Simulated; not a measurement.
Values are calculated unless marked as measured or tabulated.
Po8+, 76 electrons, occupied as [Xe] 4f14 5d8. Code: a radial shooting solver on a logarithmic mesh with Libxc functionals. Model: non-relativistic Kohn-Sham, LDA (Slater exchange, Perdew-Wang correlation), spin-unpolarised, spherical densities, point nucleus; relativity is left out, which matters for an element this heavy.

Normalised radial functions P(r) = r R(r), r in bohr:

r              4s       4p       5d
0.00156    0.1676   0.0069   0.0000
0.002064   0.2122   0.0119   0.0001
0.002709   0.2629   0.0199   0.0001
0.003556   0.3195   0.0330   0.0003
0.004705   0.3794   0.0551   0.0006
0.006176   0.4311   0.0891   0.0013
0.008171   0.4630   0.1431   0.0030
0.01073    0.4522   0.2207   0.0062
0.01408    0.3745   0.3279   0.0128
0.01863    0.1990   0.4675   0.0262
0.02445   -0.0707   0.6138   0.0505
0.03235   -0.4102   0.7273   0.0943
0.04246   -0.6881   0.7200   0.1617
0.05574   -0.7372   0.4997   0.2539
0.07375   -0.3808   0.0018   0.3554
0.0968     0.3226  -0.6274   0.4094
0.1271     0.9844  -1.0531   0.3416
0.1681     0.9823  -0.8293   0.0850
0.2207     0.0483   0.1311  -0.2902
0.292     -1.2611   1.3123  -0.5763
0.3832    -1.8631   1.8260  -0.4912
0.503     -1.4874   1.4727   0.0090
0.6656    -0.7061   0.7356   0.6814
0.8736    -0.2033   0.2308   1.0823
1.147     -0.0322   0.0415   1.0330
1.517     -0.0023   0.0035   0.6594
1.991     -0.0001   0.0001   0.2823
2.635     0.0000   0.0000   0.0700
3.459     0.0000   0.0000   0.0094

4s: eigenvalue -884.63 eV, 3 radial nodes at r = 0.0229, 0.0863, 0.223 bohr, <r> = 0.413 bohr, 90 % of the charge inside 0.590 bohr. 4p: eigenvalue -777.38 eV, 2 radial nodes at r = 0.0738, 0.214 bohr, <r> = 0.415 bohr, 90 % of the charge inside 0.599 bohr. 5d: eigenvalue -141.42 eV, 2 radial nodes at r = 0.180, 0.501 bohr, <r> = 1.08 bohr, 90 % of the charge inside 1.57 bohr.

Cost: the calculation behind this took 0.11 s of wall time on one thread (processor not recorded).
